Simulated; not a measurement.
Results of a calculation; reference values are marked as such.
Species: the cerium ion Ce2+. Configuration: [Kr] 4d10 4f2 5s2 5p5.5 6p0.5 (fractional occupations, a model configuration).

Level of theory: Dirac Kohn-Sham, PBEsol, spin-unpolarised, spherical densities, point nucleus; open shells fill j = l - 1/2 first (a radial shooting solver on a logarithmic mesh with Libxc functionals).

Energy parts (Ry):
part                       energy
total                 -17721.6495
kinetic                19012.7957
electron-nucleus      -43136.6264
Hartree                 6815.2923
exchange-correlation    -413.1112

Orbitals (lengths in bohr, moments of r in powers of bohr; r(max) is where P^2 peaks; r(90%) holds 90 % of the orbital's charge):
| orbital | occ. | eigenvalue (Ry) | <1/r> | r(90%) | <r^4> | r(max) | small-component weight |
|---|---|---|---|---|---|---|---|
| 1s1/2 | 2 | -2956.654 | 63.34 | 0.0443 | 1.777e-06 | 0.01574 | 4.61e-02 |
| 2s1/2 | 2 | -473.7673 | 14.93 | 0.163 | 0.0002924 | 0.08924 | 1.00e-02 |
| 2p1/2 | 2 | -447.3903 | 14.91 | 0.145 | 0.0001839 | 0.06799 | 1.00e-02 |
| 2p3/2 | 4 | -414.5840 | 13.51 | 0.153 | 0.0002293 | 0.07324 | 9.44e-03 |
| 3s1/2 | 2 | -102.4305 | 5.387 | 0.409 | 0.01193 | 0.2549 | 3.06e-03 |
| 3p1/2 | 2 | -91.25918 | 5.301 | 0.403 | 0.01110 | 0.2416 | 3.01e-03 |
| 3p3/2 | 4 | -84.81149 | 4.950 | 0.420 | 0.01312 | 0.2530 | 2.84e-03 |
| 3d3/2 | 4 | -65.27089 | 4.817 | 0.394 | 0.01004 | 0.2032 | 2.72e-03 |
| 3d5/2 | 6 | -63.88515 | 4.728 | 0.399 | 0.01058 | 0.2065 | 2.67e-03 |
| 4s1/2 | 2 | -21.20722 | 2.229 | 0.918 | 0.3094 | 0.5939 | 9.42e-04 |
| 4p1/2 | 2 | -17.06600 | 2.124 | 0.958 | 0.3645 | 0.6034 | 8.75e-04 |
| 4p3/2 | 4 | -15.68782 | 2.008 | 0.998 | 0.4296 | 0.6280 | 8.19e-04 |
| 4d3/2 | 4 | -8.89773 | 1.785 | 1.12 | 0.6775 | 0.6498 | 6.72e-04 |
| 4d5/2 | 6 | -8.65816 | 1.757 | 1.14 | 0.7147 | 0.6579 | 6.58e-04 |
| 4f5/2 | 2 | -1.16064 | 1.155 | 2.07 | 9.693 | 0.7239 | 3.14e-04 |
| 4f7/2 | 0 | -1.13876 | 1.143 | 2.09 | 10.25 | 0.7293 | 3.09e-04 |
| 5s1/2 | 2 | -3.86516 | 0.8653 | 2.20 | 10.21 | 1.385 | 2.04e-04 |
| 5p1/2 | 2 | -2.75261 | 0.7643 | 2.50 | 16.80 | 1.518 | 1.63e-04 |
| 5p3/2 | 3.5 | -2.55603 | 0.7253 | 2.61 | 20.09 | 1.586 | 1.50e-04 |
| 6p1/2 | 0.5 | -0.78863 | 0.2883 | 6.27 | 664.4 | 4.029 | 2.94e-05 |
| 6p3/2 | 0 | -0.75932 | 0.2778 | 6.48 | 756.9 | 4.192 | 2.78e-05 |

The highest occupied level is 6p1/2 at -10.730 eV. The configuration is held as typed, so some empty levels lie below it. Summed over all electrons, <r^2> = 51.31 bohr^2, which gives a Langevin (diamagnetic) susceptibility term of -40.6 x 10^-6 cm^3/mol. The density falls to 0.001 e/bohr^3 at r = 4.08 bohr.

Cost: the calculation behind this took 0.14 s of wall time on one thread (processor not recorded).
